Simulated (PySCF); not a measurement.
**Löwdin shares of the frontier orbitals**

Compound: C₃H₁₀N₂SSi.
SMILES with atom numbers: `[H]/[N:5]=[CH:4]\[CH2:3][N:2]([CH3:1])[SiH2:6][SH:7]` (hydrogens: H8, H9, H10 on C1; H11, H12 on C3; H13 on C4; H14 on N5; H15, H16 on Si6; H17 on S7)

Structure used (GFN2-xTB), in Å, numbered top down from 1:
```xyz
17
C3H10N2SSi angstrom
C     -0.4071   -1.5213    0.7635
N     -0.4577   -0.2954    0.0033
C      0.8304    0.0758   -0.5395
C      1.7801    0.5081    0.5463
N      3.0117    0.3015    0.6292
Si    -1.9655    0.3085   -0.5420
S     -1.6281    2.2597   -1.3756
H      0.3603   -1.4527    1.5378
H     -1.3694   -1.6991    1.2351
H     -0.1724   -2.3780    0.1219
H      1.2692   -0.7525   -1.1163
H      0.6957    0.9261   -1.2168
H      1.3232    1.0802    1.3502
H      3.4107   -0.2396   -0.1386
H     -2.6119   -0.4020   -1.6428
H     -2.8275    0.4452    0.6264
H     -1.2488    2.8472   -0.2518
```

Computed with TDDFT B3LYP/def2-SVPD, vertical, gas phase, core orbitals frozen in the response in PySCF.

Frontier orbitals with the atoms that hold most of them (Löwdin shares over 4%, at most four atoms; ? is withheld):

| orbital | ε (eV) | atoms |
| --- | --- | --- |
| HOMO-3 | -8.96 | N5 33%, C4 22%, S7 16%, C3 6% |
| HOMO-2 | -7.46 | N5 50%, N2 11%, C4 11%, H14 6% |
| HOMO-1 | -7.36 | ? |
| HOMO | -6.61 | ? |
| LUMO | -0.63 | C4 31%, N5 30%, C3 6%, S7 5% |
| LUMO+1 | -0.23 | S7 33%, Si6 19%, H17 15%, H15 6% |
| LUMO+2 | 0.03 | Si6 23%, S7 21%, C1 12%, H16 9% |

(1) Give the leading atoms of the HOMO.

(2) Which atoms hold the HOMO-1, and with what shares?

(3) The HOMO–LUMO gap is 5.99 eV. Where does the response calculation put the lowest singlet, and from which orbitals?

Results:

(1) N2 (bonded to 2 C and Si) 44%; N5 (bonded to C and H) 10%; C3 (bonded to C, N and 2 H) 8%; C1 (bonded to N and 3 H) 7%. By element: nitrogen 54%, carbon 15% or more.

(2) S7 (bonded to Si and H) 72%; Si6 (bonded to N, S and 2 H) 8%; H17 (bonded to S) 6%.

(3) S1 is at 4.80 eV (f = 0.0036), 1.18 eV below the gap, made of HOMO→LUMO (85%), HOMO-2→LUMO (11%). 

Next come S2 at 5.44 eV (f 0.0092), HOMO-2→LUMO (40%), HOMO→LUMO+1 (40%), HOMO→LUMO (12%); S3 at 5.57 eV (f 0.0033), HOMO→LUMO+1 (54%), HOMO-2→LUMO (33%); S4 at 5.74 eV (f 0.0086), HOMO→LUMO+2 (90%); S5 at 5.96 eV (f 0.0053), HOMO-1→LUMO (58%), HOMO-1→LUMO+1 (36%).

The run took 91 s on one thread of an Intel Xeon at 2.50 GHz, no GPU, shared host, and the process peaked at 0.89 GiB of memory.

One conformer stands for the species.
